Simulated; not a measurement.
Program: an electronic-structure code.

input.yaml

```yaml
crystal:
  periodic: [false, false, false]
  atoms:
    - { symbol: B, position_ang: [-1.085329, 0.552923, -0.136296] }
    - { symbol: B, position_ang: [0.637324, 0.963428, 0.110836] }
    - { symbol: "N", position_ang: [1.540088, -0.101777, 0.209784] }
    - { symbol: Si, position_ang: [0.13387, -1.102681, -0.003557] }
    - { symbol: H, position_ang: [-1.342124, 1.055843, -1.211371] }
    - { symbol: H, position_ang: [-1.632957, 1.003943, 0.849139] }
    - { symbol: H, position_ang: [0.873551, 2.144244, 0.171195] }
    - { symbol: H, position_ang: [2.542471, -0.11197, 0.34629] }
    - { symbol: H, position_ang: [-1.593864, -0.601381, -0.23871] }
    - { symbol: H, position_ang: [0.165365, -1.906813, -1.256512] }
    - { symbol: H, position_ang: [-0.172996, -1.95266, 1.179902] }
basis:
  gaussian: { orbitals: def2-SVP }
hamiltonian:
  xc: pbe0
neb:
  order_check: false
  images: 0
  f_tol: 0.03
  max_iterations: 8
  climbing: false
  final_atoms:
    - { symbol: B, position_ang: [-0.98500651, 0.51867757, -0.51347878] }
    - { symbol: B, position_ang: [0.65084607, 0.95866322, 0.05867817] }
    - { symbol: "N", position_ang: [1.43740184, -0.06651621, 0.59745872] }
    - { symbol: Si, position_ang: [0.06523076, -1.07908958, 0.25489295] }
    - { symbol: H, position_ang: [-0.95007776, 0.77642997, -1.6998539] }
    - { symbol: H, position_ang: [-1.72134855, 1.17864954, 0.19182566] }
    - { symbol: H, position_ang: [0.9382273, 2.12232621, -0.07200296] }
    - { symbol: H, position_ang: [2.37477432, -0.05412937, 0.97780481] }
    - { symbol: H, position_ang: [-0.5648595, -1.65396339, 1.47536607] }
    - { symbol: H, position_ang: [-1.52535884, -0.6258031, -0.49016869] }
    - { symbol: H, position_ang: [0.34556988, -2.13214585, -0.75982204] }
  initial_path:
    images:
      - { positions_ang: [[-1.085329, 0.552923, -0.136296], [0.637324, 0.963428, 0.110836], [1.540088, -0.101777, 0.209784], [0.13387, -1.102681, -0.003557], [-1.342124, 1.055843, -1.211371], [-1.632957, 1.003943, 0.849139], [0.873551, 2.144244, 0.171195], [2.542471, -0.11197, 0.34629], [-1.593864, -0.601381, -0.23871], [0.165365, -1.906813, -1.256512], [-0.172996, -1.95266, 1.179902]] }
      - { positions_ang: [[-1.07070551, 0.86649944, -0.21467773], [0.5734844, 0.97852586, 0.02758442], [1.26634405, -0.08876652, 0.39642839], [0.14643041, -1.25072145, 0.05135646], [-1.30053963, 1.4917431, -1.21132794], [-1.74353423, 1.08751099, 0.64802149], [1.01936164, 1.96245157, -0.07669239], [2.29583424, -0.11438756, 0.54834627], [-1.38560375, -1.065921, 0.15628984], [0.01114022, -1.80104347, -1.21676335], [0.25318716, -2.12279196, 0.91213453]] }
      - { positions_ang: [[-1.05608202, 1.18007588, -0.29305946], [0.5096448, 0.99362371, -0.05566716], [0.99260009, -0.07575604, 0.58307279], [0.15899083, -1.39876189, 0.10626993], [-1.25895526, 1.9276432, -1.21128489], [-1.85411146, 1.17107899, 0.44690398], [1.16517229, 1.78065915, -0.32457978], [2.04919748, -0.11680512, 0.75040254], [-1.17734351, -1.53046101, 0.55128968], [-0.14308455, -1.69527395, -1.1770147], [0.67937032, -2.29292393, 0.64436706]] }
      - { positions_ang: [[-1.04145854, 1.49365232, -0.37144119], [0.4458052, 1.00872157, -0.13891874], [0.71885614, -0.06274556, 0.76971718], [0.17155124, -1.54680234, 0.16118339], [-1.2173709, 2.3635433, -1.21124183], [-1.96468869, 1.25464698, 0.24578647], [1.31098293, 1.59886672, -0.57246717], [1.80256072, -0.11922267, 0.95245881], [-0.96908326, -1.99500101, 0.94628953], [-0.29730933, -1.58950442, -1.13726605], [1.10555348, -2.46305589, 0.37659959]] }
      - { positions_ang: [[-1.02712675, 1.48876011, -0.42532444], [0.44773692, 1.00804089, -0.14636986], [0.70418669, -0.05770831, 0.82509928], [0.16174564, -1.54343213, 0.19810481], [-1.16136429, 2.32362716, -1.2810251], [-1.97731606, 1.27960506, 0.15188456], [1.3202224, 1.59573561, -0.60720973], [1.77860405, -0.11095972, 1.04267521], [-0.82208262, -2.14536992, 1.19115754], [-0.53884131, -1.40650301, -1.02778843], [1.17963433, -2.48869673, 0.09949616]] }
      - { positions_ang: [[-1.01308667, 1.16539926, -0.45470922], [0.51543997, 0.99158167, -0.07802051], [0.94859174, -0.06064428, 0.74921909], [0.12957401, -1.38865128, 0.21703419], [-1.09093545, 1.80789476, -1.4206347], [-1.89199355, 1.24595322, 0.16519826], [1.1928907, 1.77126581, -0.42880748], [1.97732748, -0.09201627, 1.02105175], [-0.73634158, -1.98156775, 1.28589371], [-0.86768049, -1.14626971, -0.84858185], [0.90161284, -2.36984644, -0.18694324]] }
      - { positions_ang: [[-0.99904659, 0.84203842, -0.484094], [0.58314302, 0.97512245, -0.00967117], [1.19299679, -0.06358024, 0.67333891], [0.09740239, -1.23387043, 0.23596357], [-1.02050661, 1.29216237, -1.5602443], [-1.80667105, 1.21230138, 0.17851196], [1.065559, 1.94679601, -0.25040522], [2.1760509, -0.07307282, 0.99942828], [-0.65060054, -1.81776557, 1.38062989], [-1.19651966, -0.8860364, -0.66937527], [0.62359136, -2.25099614, -0.47338264]] }
      - { positions_ang: [[-0.98500651, 0.51867757, -0.51347878], [0.65084607, 0.95866322, 0.05867817], [1.43740184, -0.06651621, 0.59745872], [0.06523076, -1.07908958, 0.25489295], [-0.95007776, 0.77642997, -1.6998539], [-1.72134855, 1.17864954, 0.19182566], [0.9382273, 2.12232621, -0.07200296], [2.37477432, -0.05412937, 0.97780481], [-0.5648595, -1.65396339, 1.47536607], [-1.52535884, -0.6258031, -0.49016869], [0.34556988, -2.13214585, -0.75982204]] }
```

Command:

```bash
$ dft run input.yaml --threads 2 --pin off --max-ram 3072MiB --backend cpu --events-out ev --progress --plain --runs-dir out
```

Q: What happens when this is run?

A: The program refused the input.

```
Error: 2 input errors — fix all and re-run
  1. invalid value for `neb.images`: must be ≥ 1; got 0
  2. invalid value for `neb.initial_path`: its number of entries is 8 where neb.images is 0 — a listed band holds both endpoints and every movable image in path order, neb.images + 2 = 2 entries, and is never re-spaced: set neb.images to 6, or list 2 entries
```

The PBE0/def2-SVP path search behind this (11 atoms in its input) lasted 0.03 s of wall time on 2 threads of Intel Xeon Platinum 8375C (Ice Lake). The host was shared, and the program was a development build.
